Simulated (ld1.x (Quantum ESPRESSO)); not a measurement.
## Configuration tests for zinc (Zn) (ultrasoft)

* Element: zinc
* Generator: ld1.x (Quantum ESPRESSO) 7.5
* Type: ultrasoft
* Functional: revPBE
* Relativity: scalar-relativistic
* Frozen core: [Ar] 3d10
* Valence charge: 2
* Reference configuration: 4s2 4p0
* Partial waves: 4s (bound): rcut 1.60, rcutus 2.05 bohr; 4s channel at 0.15 Ry: rcut 1.60, rcutus 2.05 bohr; 4p (bound, empty): rcut 1.60, rcutus 2.15 bohr; 4p channel at 5.25 Ry: rcut 1.60, rcutus 2.15 bohr; 4d channel at 0.4 Ry: rcut 1.50, rcutus 1.65 bohr; 4d channel at 1.4 Ry: rcut 1.50, rcutus 1.65 bohr
* Local potential: all-electron potential smoothed inside 1.90 bohr (lloc = -1)
* Core correction: none
* Augmentation charge: built from norm-conserving waves at rcut, not smoothed further

Energies are relative to the spin-unpolarised reference configuration 4s2 4p0; without spin polarisation the order of configurations can differ from experiment. Not all tests gave a result: 2 of 5 tests not solved or not reliable. Left out of the table: 4s1 4p0 (pseudo-atom not self-consistent, printed error -13 meV); 4s1.5 4p0 (pseudo-atom not self-consistent, printed error -6.8 meV).

| valence configuration | charge | ΔE all-electron (eV) | error AE − PS (meV) |
| --- | --- | --- | --- |
| 4s1 4p1 | 0 | 5.056 | +24 |
| 4s0 4p1 | +1 | 16.062 | +115 |
| 4s0 4p2 | 0 | 10.486 | +182 |

Levels in the configuration 4s1 4p1:

```tsv
level	all-electron (eV)	pseudo (eV)
4s	-7.317	-7.308
4p	-2.045	-2.107
```

Cost: the calculation behind this took 1.7 s on one thread (processor not recorded).
